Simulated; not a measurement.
Program: an electronic-structure code. Geometries: PBE0-D4/def2-TZVP. ΔE: electronic, gas phase. CBS: MP2 limit from def2 TZ/QZ plus the TZ coupled-cluster correction, frozen cores. Functionals use def2-TZVPP. B3LYP here is the variant with VWN-RPA as its local correlation; programs differ in this. For Ge, Se outer-core shells are correlated without core-valence functions, which leaves a few kJ/mol of doubt a bond. Scalar relativity is left out up to krypton. One conformer a species, not always the lowest.

`CB(O)C=[Se]` + `[CH3][GeH3]` → `[CH3][GeH2][CH]=[Se]` + `CBO`  (formal exchange of groups at a C–B bond)

```csv
level,ΔE (kJ/mol),difference from CCSD(T)/CBS
PBE-D4,38.9,6.5
r2SCAN-D4,38.5,6.1
PBE0-D4,38.0,5.6
B3LYP-D4,35.4,3.0
ωB97X-V,34.1,1.7
ωB97M-V,35.2,2.8
B2PLYP,33.4,1.0
PBE,39.3,6.9
r2SCAN,38.5,6.1
PBE0,38.5,6.1
B3LYP,36.1,3.7
HF/def2-TZVPP,29.8,-2.6
MP2/def2-TZVPP,29.4,-3.0
SCS-MP2/def2-TZVPP,28.6,-3.8
CCSD/def2-TZVPP,31.4,-1.0
CCSD(T)/def2-TZVPP,32.3,-0.1
HF/def2-QZVPP,30.2,-2.2
MP2/def2-QZVPP,29.6,-2.8
SCS-MP2/def2-QZVPP,29.0,-3.4
HF/CBS(def2),30.2,-2.2
MP2/CBS(def2),29.5,-2.9
CCSD/CBS(def2),31.5,-0.9
CCSD(T)/CBS,32.4,0
```

Largest T1 diagnostic among the species: 0.014.

CCSD(T)/CBS has its own doubt, a few kJ/mol and more with outer-core shells, so smaller differences from it don't rank the levels.

Wall-clock times of runs on species here (8 to 10 atoms): PBE-D4/def2-TZVPP single point (4 runs), 1.3 to 3.4 s each; CCSD(T)/def2-TZVPP single point (4 runs), 17 s to 4.6 min each. They ran on 2 to 4 threads of Arm Neoverse V1 or Arm Neoverse V2 (where recorded). Some hosts were shared, and the program was a development build.
